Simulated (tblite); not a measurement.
Species: C₂H₁₁FSSi₄.
Z-matrix (Å and degrees, GFN2-xTB geometry), rows numbered from 1:
```
F 
C   1  1.4208
Si  2  1.9133  1  105.80
C   2  1.5474  1  107.28  3   122.24
Si  4  1.9286  2  102.41  1    97.58
Si  2  1.9608  1  103.95  3  -132.42
S   6  2.1701  2  115.53  1   146.71
Si  7  2.1434  6  106.22  2   -71.91
H   3  1.4626  2  108.09  1   -58.42
H   3  1.4637  2  106.72  1  -179.07
H   3  1.4614  2  108.32  1    61.73
H   4  1.0902  2  109.99  1  -143.30
H   4  1.0891  2  109.98  1   -26.06
H   5  1.4666  4  113.36  2  -106.69
H   5  1.4655  4  113.18  2   130.06
H   6  1.4652  2  109.49  1    28.23
H   8  1.4564  7  108.03  6    92.54
H   8  1.4577  7  108.38  6   -28.54
H   8  1.4540  7  103.77  6  -147.72
```

Calculated harmonic vibrations of the isolated species, GFN2-xTB (tblite), most abundant isotopes, no scaling. Against measured fundamentals such values can be off by several per cent, at times by over 20. Modes of hydrogen on silicon can be 10 to 20 % off. One conformer, not necessarily the lowest.

Harmonic wavenumbers (cm⁻¹): 28.8, 36.6, 66.1, 79.1, 92.8, 119.7, 153.3, 177.0, 206.2, 244.9, 327.8, 346.0, 353.2, 403.9, 445.3, 465.3, 500.5, 502.6, 505.8, 534.2, 552.1, 561.8, 574.1, 618.1, 641.6, 705.5, 730.1, 757.7, 761.9, 766.5, 777.3, 780.7, 787.0, 790.1, 867.5, 907.5, 1021.3, 1130.2, 1214.6, 1459.9, 2201.5, 2218.3, 2230.7, 2267.0, 2275.9, 2287.2, 2303.5, 2319.8, 2346.8, 2978.9, 3003.1.

A = 1071, B = 652.4, C = 477.4 MHz; mass 197.964 u (most abundant isotopes); point group C1, symmetry number 1.

Question: What is the zero-point energy?

Answer: ½Σν̃ = 24214 cm⁻¹ = 69.23 kcal/mol.

Question: What is S at 400 K and 1 bar for an ideal gas of classical rigid rotors and harmonic oscillators?

Answer: Translation 43.24, rotation 32.12, vibration 63.95: S = 139.3 cal/(mol K).

Question: And Cp and H(400 K) − H(0)?

Answer: Cp = 64.66 cal/(mol K), of which vibrations give 56.71 (their classical limit is 51 R = 101.3); H(400 K) − H(0) = 15.81 kcal/mol without the zero-point energy, 12.63 from vibrations.

Question: Blend soft modes into free rotors: weight 1/[1 + (100 cm⁻¹/ν̃)⁴] for the oscillator and the rest for a rotor with moment μB/(μ + B), μ = h/(8π²ν), B = 10⁻⁴⁴ kg m². What vibrational entropy results?

Answer: 57.25 cal/(mol K) in place of 63.95, which changes −T·S at 400 K by +2.68 kcal/mol.

Question: What must be added to the electronic energy to get the Gibbs energy at 400 K and 1 bar?

Answer: ZPE + [H(400 K) − H(0)] − T·S = 69.23 + 15.81 − 55.72 = 29.32 kcal/mol.

Question: How do the functions run with temperature in this model?

Answer: 
| T (K) | S (cal/(mol K)) | Cp (cal/(mol K)) | H − H(0) (kcal/mol) | G − H(0) (kcal/mol) | ln q(vib) |
| --- | --- | --- | --- | --- | --- |
| 150 | 92.1 | 32.9 | 3.13 | -10.69 | 5.87 |
| 250 | 112.7 | 48.5 | 7.22 | -20.95 | 10.13 |
| 298.15 | 121.8 | 54.6 | 9.70 | -26.60 | 12.15 |
| 600 | 168.1 | 77.2 | 30.10 | -70.77 | 23.81 |
| 900 | 201.7 | 88.5 | 55.10 | -126.47 | 33.55 |

q(vib) and H(0) count from the zero-point level.

Question: Which modes carry the vibrational entropy at 400 K?

Answer: 28.8 cm⁻¹: 6.49; 36.6 cm⁻¹: 6.02; 66.1 cm⁻¹: 4.85; 79.1 cm⁻¹: 4.49; 92.8 cm⁻¹: 4.18; 119.7 cm⁻¹: 3.68 cal/(mol K); the other 45 give 34.25 together.

Hindered rotation and anharmonicity are outside this model. Other conformers, if any are populated, would add a mixing term that is left out. The structure is chiral; the term R ln 2 for an equal mix with its mirror image is left out.

On Arm Neoverse V2, one thread, on a shared host, this took 1.1 s. The figure is for the frequency step alone.
